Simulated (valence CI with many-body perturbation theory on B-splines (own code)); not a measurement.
**Sensitivity of CI+MBPT for Ra⁵⁷⁺**

Calculated by valence CI with perturbative core correlation (CI+MBPT): three valence electrons over a frozen Dirac-Fock core [Ar] 3d10, a basis of 6 s, 6 p, 5 d, 3 f, 1 g functions for each j, with the one-electron correlation potential Σ1 (screened to all orders), the two-electron term Σ2, the three-electron term Σ3, Breit, model QED; selected single and double excitations, second order for the rest, scaled by the run's own slope (own B-spline code, finite nucleus).

No measured spectrum was set against this ion. As an estimate, large intervals hold to a few tenths of a per cent, small ones and those within an open d or f shell to about a per cent.

The reference run has the lowest level (4s^2 4p1/2) J=1/2 and an ionisation energy of 3763.65 eV. Its largest variational space holds 2848 state functions.

Levels are named by their leading jj configuration (3d3/2^4 stands for four electrons in 3d with j = 3/2), which in mixed levels can hold well under half, so a name can repeat and another be missing. Letters in brackets count levels of one name in rising energy.

Changed runs:
A. scale of Σ1 1 → 0.9
B. Davidson tolerance 2e-05 → 0.0003; screening of Σ1 on → off
C. correlating orbitals by l 3 3 3 2 1 → 5 6 4 4 0
D. closed core [Ar] 3d10 → [Ar] 3d10 4s1 (bad on purpose)

Excitation energies of the reference run in cm⁻¹, and shifts in cm⁻¹:

```csv
Level,Reference,A,B,C
(4s 4p1/2^2) J=1/2,1091500,+139,-35,+34
(4s^2 4p3/2) J=3/2,2003190,-339,+168,+18
(4s 4p1/2 4p3/2) J=3/2 [a],2948720,-198,+131,-221
(4s 4p1/2 4p3/2) J=5/2,3039100,-199,+132,+39
(4s 4p1/2 4p3/2) J=3/2 [b],3160740,-196,+131,+217
(4s 4p1/2 4p3/2) J=1/2,3180080,-202,+133,+226
(4s^2 4d3/2) J=3/2,3720770,-73,+84,+602
(4s^2 4d5/2) J=5/2,4118990,-202,+151,+491
(4p1/2^2 4p3/2) J=3/2,4246130,-57,+95,+33
(4s 4p1/2 4d3/2) J=3/2 [a],4581590,+76,+45,+46
(4s 4p1/2 4d3/2) J=5/2,4665270,+73,+46,+278
(4s 4p1/2 4d3/2) J=1/2,4799550,+72,+46,+665
Ionisation energy (eV),3763.65,-0.22,+0.09,-0.025
```

Run D: It gave no result: the perturbation theory needs a core of closed shells. The program said: "the core must hold closed shells only".

Run times: 4 of the runs behind this took 33 to 38 s of wall time each, on one thread of Arm Neoverse N1. The hosts were shared with other jobs.
